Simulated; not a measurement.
Species: Er2+. Configuration: [Xe] 4f12.

All-electron calculation, Dirac Kohn-Sham, OLYP, spin-unpolarised, spherical densities, finite nucleus; open shells fill j = l - 1/2 first; Fermi nuclear charge, rms radius 5.2516 fm. Program: a radial shooting solver on a logarithmic mesh with Libxc functionals.

Energy parts (eV):
total: -356538.24
kinetic: 393427.23
electron-nucleus: -881164.54
Hartree: 138926.54
exchange-correlation: -7727.48

Orbitals (lengths in bohr, moments of r in powers of bohr; <r^-3> diverges for s and p1/2; r(max) is where P^2 peaks):
| orbital | occ. | eigenvalue (eV) | r(max) | <r> | <r^2> | <r^-3> |
|---|---|---|---|---|---|---|
| 1s1/2 | 2 | -57303.20 | 0.01286 | 0.02037 | 0.0005682 | - |
| 2s1/2 | 2 | -9639.092 | 0.07342 | 0.08590 | 0.008776 | - |
| 2p1/2 | 2 | -9183.531 | 0.05513 | 0.07147 | 0.006329 | - |
| 2p3/2 | 4 | -8266.884 | 0.06134 | 0.07874 | 0.007547 | 12190 |
| 3s1/2 | 2 | -2171.248 | 0.2074 | 0.2249 | 0.05793 | - |
| 3p1/2 | 2 | -1971.119 | 0.1950 | 0.2146 | 0.05359 | - |
| 3p3/2 | 4 | -1778.466 | 0.2079 | 0.2283 | 0.06043 | 2659 |
| 3d3/2 | 4 | -1436.156 | 0.1641 | 0.2011 | 0.04757 | 453.3 |
| 3d5/2 | 6 | -1393.983 | 0.1677 | 0.2054 | 0.04946 | 396.2 |
| 4s1/2 | 2 | -439.5970 | 0.4742 | 0.5080 | 0.2916 | - |
| 4p1/2 | 2 | -359.5609 | 0.4763 | 0.5170 | 0.3045 | - |
| 4p3/2 | 4 | -316.1734 | 0.5041 | 0.5485 | 0.3425 | 599.1 |
| 4d3/2 | 4 | -184.4071 | 0.5066 | 0.5770 | 0.3869 | 87.41 |
| 4d5/2 | 6 | -176.5126 | 0.5156 | 0.5882 | 0.4020 | 75.04 |
| 5s1/2 | 2 | -66.3001 | 1.114 | 1.251 | 1.762 | - |
| 5p1/2 | 2 | -44.6544 | 1.216 | 1.408 | 2.254 | - |
| 5p3/2 | 4 | -39.2127 | 1.303 | 1.515 | 2.613 | 73.57 |
| 4f5/2 | 6 | -18.2346 | 0.5061 | 0.8067 | 0.8849 | 10.98 |
| 4f7/2 | 6 | -17.1392 | 0.5116 | 0.8259 | 0.9353 | 10.45 |
| 6s1/2 | 0 | -15.3549 | 3.094 | 3.380 | 12.70 | - |
| 5d3/2 | 0 | -13.7454 | 1.846 | 2.488 | 7.337 | 3.868 |
| 5d5/2 | 0 | -13.4093 | 1.900 | 2.555 | 7.723 | 3.218 |
| 6p1/2 | 0 | -11.4733 | 3.595 | 3.942 | 17.27 | - |
| 6p3/2 | 0 | -10.8547 | 3.757 | 4.115 | 18.83 | 8.879 |

The highest occupied level is 4f7/2 at -17.139 eV. The density falls to 0.001 e/bohr^3 at r = 3.35 bohr. For comparison, the ionisation energy in NIST's Atomic Spectra Database is 22.70 eV (semi-empirical). In exact Kohn-Sham theory the highest level is minus the ionisation energy, but local and semilocal functionals leave it too shallow, through self-interaction and a potential that decays too fast; potentials with the right tail come closer. Summed over all electrons, <r^2> = 36.94 bohr^2, which gives a Langevin (diamagnetic) susceptibility term of -29.3 x 10^-6 cm^3/mol. The electron density at the nucleus is 8.729e+05 e/bohr^3.

Beside tabulated values, note that spin-unpolarised runs miss the spin-polarisation part of the exchange energy of open shells.

Timing: the run behind this took 0.17 s of wall time on one thread (processor not recorded).
